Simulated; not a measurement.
`[OH][AlH][SiH3]` + `C=N` → `C=[N][AlH][SiH3]` + H₂O at 700 K and 1 bar (ligand exchange at the Al–O bond).

Computed with an electronic-structure code on PBE0-D4/def2-TZVP structures; ΔE is electronic, products minus reactants. CBS: MP2 limit from def2 TZ/QZ plus the TZ coupled-cluster correction, frozen cores. This one scheme is used for every species. One conformer a species, not always the lowest.

```
           species  CCSD(T)/CBS energy (Eh)  H − E (kJ/mol)  S (J/(mol·K))
 `[OH][AlH][SiH3]`               -609.31389           184.6          430.8
             `C=N`                -94.52360           135.6          268.6
`C=[N][AlH][SiH3]`               -627.43666           239.9          475.1
               H₂O                -76.37941            80.5          218.4
```

H − E and S are ideal-gas, rigid-rotor, harmonic terms from PBE0-D4/def2-TZVP, for one conformer and one mirror image of each species. 1 Eh = 2625.50 kJ/mol, R = 8.31446 J/(mol·K).

Problem. By hand: ΔE, ΔH, ΔS and ΔG.

Solution. ΔE = (-627.43666) + (-76.37941) − (-609.31389) − (-94.52360) = 0.02142 Eh = 56.2 kJ/mol. Δ(H − E) = 239.9 + 80.5 − 184.6 − 135.6 = 0.2, so ΔH = 56.4 kJ/mol. ΔS = 475.1 + 218.4 − 430.8 − 268.6 = -5.9 J/(mol·K). ΔG = 56.4 − 700 × (-5.9)/1000 = 60.5 kJ/mol.

Problem. By hand: the equilibrium constant, and the temperature at which ΔG would vanish if ΔH and ΔS stayed fixed.

Solution. log₁₀ K = −ΔG/(RT ln 10) = -4.5. ΔH and −TΔS have one sign here, so there is no such temperature. One of them is within its doubt of zero, so this could turn.

The number of gas molecules stays the same, so ΔS is small and ΔH decides. A doubt of 5 kJ/mol in ΔE shifts log₁₀ K by 0.4 here. Other conformers and mirror images would add mixing entropy, several J/(mol·K) or more a flexible species. Modes under 60 cm⁻¹, often nearly free rotors, make the harmonic entropy too high. These are equilibria of isolated gas molecules and say nothing of rates. Largest T1 diagnostic: 0.015 (customary marks: 0.02 for closed shells, 0.045 for open ones).

Wall-clock times of runs on species here (3 to 10 atoms): PBE0-D4/def2-TZVP relaxation (4 runs), 0.8 s to 3.9 min each; PBE0-D4/def2-TZVP vibrational analysis (4 runs), 0.8 s to 2.1 min each. They ran on 2 threads of Arm Neoverse V1 or Intel Xeon 6975P-C (where recorded). Some hosts were shared with other jobs. The program was a development build.
